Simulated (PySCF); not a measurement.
C₂H₄I (SMILES C[CH]I), doublet, geometry from GFN2-xTB (core potentials on I); WB97X/def2-SV(P) in PySCF.

This input is right and runs as meant.

Input for PySCF:
```python
from pyscf import gto, scf, dft

mol = gto.Mole()
mol.atom = '''
    C    -2.394361    0.280555    0.618294
    C    -1.044859    0.872309    0.612528
    I     0.562676   -0.174549   -0.186146
    H    -3.017663    0.802578    1.344775
    H    -2.888038    0.370817   -0.358207
    H    -2.362735   -0.778850    0.868952
    H    -0.918050    1.939375    0.625264
'''
mol.basis = 'def2-sv(p)'
mol.ecp = {'I': 'def2-sv(p)'}
mol.charge = 0
mol.spin = 1
mol.verbose = 5
mol.build()

mf = dft.UKS(mol)
mf.xc = 'wb97x'
mf.kernel()
```

It converges to -376.21299 Eh.

Edit:
```diff
 mol.atom = '''
-    C    -2.394361    0.280555    0.618294
-    C    -1.044859    0.872309    0.612528
-    I     0.562676   -0.174549   -0.186146
-    H    -3.017663    0.802578    1.344775
-    H    -2.888038    0.370817   -0.358207
-    H    -2.362735   -0.778850    0.868952
-    H    -0.918050    1.939375    0.625264
+C    -2.39436090    0.28055530    0.61829403
+C    -1.04485938    0.87230868    0.61252828
+I     0.56267562   -0.17454912   -0.18614563
+H    -3.01766262    0.80257773    1.34477534
+H    -2.88803816    0.37081655   -0.35820688
+Hh    -2.36273521   -0.77884958    0.86895176
+H    -0.91805049    1.93937464    0.62526422
 '''
```

### Question
What happens when this is run?

### Answer
The element symbol of atom 6 was typed as Hh. The program stops before any SCF cycle: `RuntimeError: Unsupported atom symbol HH`.

Edit:
```diff
 mol.atom = '''
-    C    -2.394361    0.280555    0.618294
-    C    -1.044859    0.872309    0.612528
-    I     0.562676   -0.174549   -0.186146
-    H    -3.017663    0.802578    1.344775
-    H    -2.888038    0.370817   -0.358207
-    H    -2.362735   -0.778850    0.868952
-    H    -0.918050    1.939375    0.625264
+C    -2.39436090    0.28055530    0.61829403
+C    -1.04485938    0.87230868    0.61252828
+I     0.56267562   -0.17454912   -0.18614563
+H    -3.01766262    0.80257773    1.34477534
+H    -2.88803816    0.37081655   -0.35820688
+H    -2.36273521   -0.77884958
+H    -0.91805049    1.93937464    0.62526422
 '''
```

### Question
What does the program do after this edit?

### Answer
The z coordinate of atom 6 was lost. The program stops before any SCF cycle: `ValueError: Coordinates error in H    -2.36273521   -0.77884958`.

Edit:
```diff
 mol.ecp = {'I': 'def2-sv(p)'}
-mol.charge = 0
+mol.charge = 1
 mol.spin = 1
```

### Question
What does the program do after this edit?

### Answer
The charge was typed as 1. The program stops before any SCF cycle: `RuntimeError: Electron number 40 and spin 1 are not consistent`.

Edit:
```diff
 mf.xc = 'wb97x'
+mf.disp = 'd3-bj'
 mf.kernel()
```

### Question
What happens when this is run?

### Answer
The dispersion key is misspelt. The program stops before any SCF cycle: `ValueError: Unknown dispersion version d3-bj.`.
